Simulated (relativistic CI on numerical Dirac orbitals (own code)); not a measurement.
**Radial parameters of Fl⁶³⁺**

Computed by Dirac-Coulomb-Breit CI, KLI orbitals optimised for each configuration, QED by a radiative potential, unscaled Slater integrals (own radial code, finite nucleus).

Slater integrals F^k, G^k are unscaled and averaged over j, outside the closed core [Ar] 3d10 4p6 4d10; ζ comes from projecting the Hamiltonian with its Breit term on Σ l·s of the shell.

- 4s2 4f5: F^2(4f,4f) = 484430, F^4(4f,4f) = 318550, F^6(4f,4f) = 233890, ζ(4f) = 110550 cm⁻¹; <r>(4f) = 0.2209, <r^2>(4f) = 0.05523 (bohr units).
- 4s2 4f4 5s: F^2(4f,4f) = 486670, F^4(4f,4f) = 320100, F^6(4f,4f) = 235060, ζ(4f) = 111770, G^3(4f,5s) = 68624 cm⁻¹; <r>(4f) = 0.22, <r^2>(4f) = 0.05478, <r>(5s) = 0.3785, <r^2>(5s) = 0.1606 (bohr units).
- 4s2 4f3 5s2: F^2(4f,4f) = 489020, F^4(4f,4f) = 321730, F^6(4f,4f) = 236290, ζ(4f) = 113000 cm⁻¹; <r>(4f) = 0.2191, <r^2>(4f) = 0.05431 (bohr units).

Averages of the first 8 configurations, taken without configuration mixing, which lowers the lowest level and can move excited configurations by several eV; other configurations of the list can lie among them:

```
Configuration  Parity  States  Average energy above the lowest level (eV)
      4s2 4f5     odd    2002                                       149.6
   4s2 4f4 5s    even    2002                                       844.0
  4s2 4f3 5s2     odd     364                                      1558.3
   4s2 4f4 5p     odd    6006                                      1214.5
       4s 4f6    even    6006                                      2338.3
4s2 4f3 5s 5p    even    4368                                      1924.0
  4s2 4f3 5p2     odd    5460                                      2300.4
   4s2 4f4 6s    even    2002                                      2099.8
```

Cost: the calculation behind this took 0.97 s of wall time on one thread (processor not recorded).
